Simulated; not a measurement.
In(NH3)Me3 (C3H12InN), 17 atoms. Hardware: 4 threads of Arm Neoverse V2 on a shared host.

In the def2 sets In takes a core potential; there is no spin–orbit coupling. Correlated methods freeze 8 core orbitals; core or outer-core shells of In are correlated, in sets that lack core-valence functions.

How many basis functions does each of these runs have, and roughly what does it cost? CCSD(T)/def2-SVP, charge 0 singlet, energy, from earlier orbitals; HF/def2-TZVP, charge 0 singlet, energy, from earlier orbitals; HF/STO-3G, charge 0 singlet, energy; PBE0-D4/def2-TZVP, charge 0 singlet, energy, from earlier orbitals; CAM-B3LYP-D4/def2-TZVP, charge 0 singlet, energy, from earlier orbitals; r2SCAN-D4/def2-TZVP, charge 0 singlet, energy, from earlier orbitals; PBE0-D4/def2-SVP, charge 0 singlet, energy, from earlier orbitals; PBE0-D4/def2-SVP, charge 0 singlet, relaxation, 6 steps; PBE-D4/def2-SVP, charge 0 singlet, energy, from earlier orbitals; PBE-D4/def2-TZVP, charge 0 singlet, energy and forces, from earlier orbitals; MP2/def2-TZVP, charge 0 singlet, energy, from earlier orbitals; r2SCANh-D4/def2-TZVP, charge 0 singlet, energy, from earlier orbitals.

Other jobs shared the machine, so times can vary by a factor of up to 3. A dash marks memory too small to be measured apart from the calling script's.

| run | functions | fitting or Cholesky vectors | wall time | peak host memory (GiB) |
| --- | --- | --- | --- | --- |
| HF/STO-3G, charge 0 singlet, energy | 59 | 808 | 0.4 s | – |
| PBE-D4/def2-SVP, charge 0 singlet, energy, from earlier orbitals | 142 | 1658 | 1.2 s | – |
| PBE0-D4/def2-SVP, charge 0 singlet, energy, from earlier orbitals | 142 | 1709 | 1.9 s | – |
| HF/def2-TZVP, charge 0 singlet, energy, from earlier orbitals | 246 | 1953 | 2.2 s | 0.72 |
| PBE-D4/def2-TZVP, charge 0 singlet, energy and forces, from earlier orbitals | 246 | 1611 | 3.1 s | – |
| PBE0-D4/def2-TZVP, charge 0 singlet, energy, from earlier orbitals | 246 | 1704 | 3.8 s | 0.72 |
| MP2/def2-TZVP, charge 0 singlet, energy, from earlier orbitals | 246 | 1870 | 3.8 s | 0.68 |
| CAM-B3LYP-D4/def2-TZVP, charge 0 singlet, energy, from earlier orbitals | 246 | 1688 | 4.2 s | 0.82 |
| r2SCAN-D4/def2-TZVP, charge 0 singlet, energy, from earlier orbitals | 246 | 1611 | 4.7 s | – |
| r2SCANh-D4/def2-TZVP, charge 0 singlet, energy, from earlier orbitals | 246 | 1611 | 6 s | 0.74 |
| PBE0-D4/def2-SVP, charge 0 singlet, relaxation, 6 steps | 142 | 1674 | 14 s | – |
| CCSD(T)/def2-SVP, charge 0 singlet, energy, from earlier orbitals | 142 | 1554 | 31 s | 1.3 |
